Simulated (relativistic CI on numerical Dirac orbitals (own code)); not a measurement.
Slater and spin-orbit integrals, Cm LVI

Method of calculation: Dirac-Coulomb-Breit CI, KLI orbitals optimised for each configuration, model QED (radiative potential, 1s self-energy scaled to tabulated hydrogen-like ionisation energies), unscaled Slater integrals (own radial code, finite nucleus).

Slater integrals F^k, G^k are unscaled and averaged over j, outside the closed core [Ar] 3d10; ζ comes from projecting the Hamiltonian with its Breit term on Σ l·s of the shell.

- 4s2 4p6 4d5: F^2(4d,4d) = 341670, F^4(4d,4d) = 232800, ζ(4d) = 231500 cm⁻¹; <r>(4d) = 0.2913, <r^2>(4d) = 0.09718 (bohr units).
- 4s2 4p6 4d4 4f: F^2(4d,4d) = 341490, F^4(4d,4d) = 232670, ζ(4d) = 231280, F^2(4d,4f) = 345820, F^4(4d,4f) = 223950, G^1(4d,4f) = 334080, G^3(4d,4f) = 236590, G^5(4d,4f) = 175760, ζ(4f) = 49187 cm⁻¹; <r>(4d) = 0.2915, <r^2>(4d) = 0.0973, <r>(4f) = 0.267, <r^2>(4f) = 0.08041 (bohr units).
- 4s2 4p5 4d6: ζ(4p) = 1.9663e+06, F^2(4d,4d) = 341610, F^4(4d,4d) = 232750, F^2(4p,4d) = 341110, G^1(4p,4d) = 419080, G^3(4p,4d) = 268870, ζ(4d) = 230920 cm⁻¹; <r>(4p) = 0.2907, <r^2>(4p) = 0.09611, <r>(4d) = 0.2913, <r^2>(4d) = 0.09721 (bohr units).

Problem. Give the Racah parameters of the d shell in 4s2 4p6 4d5.

Solution. B = F²/49 − 5F⁴/441 = 4333 cm⁻¹ and C = 35F⁴/441 = 18476 cm⁻¹.

Averages of the first 9 configurations, taken without configuration mixing, which lowers the lowest level and can move excited configurations by several eV; other configurations of the list can lie among them:

| Configuration | Parity | States | Average energy above the lowest level (eV) |
| --- | --- | --- | --- |
| 4s2 4p6 4d5 | even | 252 | 146.8 |
| 4s2 4p6 4d4 4f | odd | 2940 | 487.7 |
| 4s2 4p5 4d6 | odd | 1260 | 576.3 |
| 4s 4p6 4d5 4f | odd | 7056 | 1340.1 |
| 4p6 4d7 | even | 120 | 1864.5 |
| 4p5 4d8 | odd | 270 | 2289.6 |
| 4s2 4p6 4d3 5s2 | even | 120 | 2126.2 |
| 4s2 4p6 4d2 4f 5s2 | odd | 630 | 2465.3 |
| 4s 4p6 4d3 4f 5s2 | odd | 3360 | 3319.2 |

Timing: the calculation behind this took 1.5 s (wall time) on one thread of Intel Xeon Platinum 8375C (Ice Lake). The host was shared with other jobs.
